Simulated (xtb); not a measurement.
Here is a job for xtb.
```
$ xtb mol.xyz --gfn 0 --uhf 1 --alpb hexane --json

# file mol.xyz
3

C      0.05077793     0.58558918     0.01134278
O      0.06582174    -0.59411259    -0.01340927
H     -0.83124157     1.23936563     0.03921745
```

### Question
What is the computed total energy (GFN0-xTB with ALPB(hexane) run with xtb)?

### Answer
-5.851658 Ha

### Question
Estimate the partial charges in atom order that GFN0-xTB with ALPB(hexane) returns for this input.

### Answer
C1 0.22, O2 -0.37, H3 0.15
